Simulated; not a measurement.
Values are calculated unless marked as measured or tabulated.
Species: Ac. Configuration: [Rn] 6d1 7s1 7p1 (not the ground configuration). Level of theory: scalar-relativistic Kohn-Sham, PBE, spin-polarised, spherical densities, point nucleus; open shells are filled with parallel spins first (spin-orbit coupling, left out, can overturn this in heavy ions) (a radial shooting solver on a logarithmic mesh with Libxc functionals). Some entries of the table are withheld. Estimate them.

orbital  occ.  eigenvalue (eV)  r(max) (bohr)
1s up       1        -107125.8       0.008602
1s down     1        -107125.8       0.008602
2s up       1        -19776.91        0.05075
2s down     1        -19776.90        0.05075
2p up       3        -16599.06        0.04303
2p down     3        -16599.05        0.04303
3s up       1        -4932.563         0.1434
3s down     1        -4932.553         0.1434
3p up       3        -4043.061         0.1455
3p down     3        -4043.051         0.1455
3d up       5        -3234.138         0.1188
3d down     5        -3234.125         0.1188
4s up       1        -1226.493         0.3202
4s down     1        -1226.476         0.3202
4p up       3        -935.7095         0.3409
4p down     3        -935.6921         0.3409
4d up       5        -630.3761         0.3446
4d down     5        -630.3559         0.3446
4f up       7        -301.8921         0.3020
4f down     7        -301.8704         0.3020
5s up       1        -263.9307         0.6738
5s down     1        -263.8772         0.6738
5p up       3        -176.2776         0.7486
5p down     3        -176.2234         0.7486
5d up       5         -81.2742         0.8568
5d down     5         -81.2087         0.8568
6s up       1              (1)          1.463
6s down     1              (2)          1.461
6p up       3         -21.4243            (3)
6p down     3         -20.9442            (4)
7s up       1          -5.0978          3.713
6d up       1          -3.5110            (5)
6d down     0          -2.4100            (6)
7p up       1          -2.0243          4.963

Answer. 
(1) 6s up eigenvalue (eV): -41.8191
(2) 6s down eigenvalue (eV): -41.5621
(3) 6p up r(max) (bohr): 1.752
(4) 6p down r(max) (bohr): 1.745
(5) 6d up r(max) (bohr): 2.633
(6) 6d down r(max) (bohr): 2.557

The calculation behind this took 0.4 s on one thread (processor not recorded).
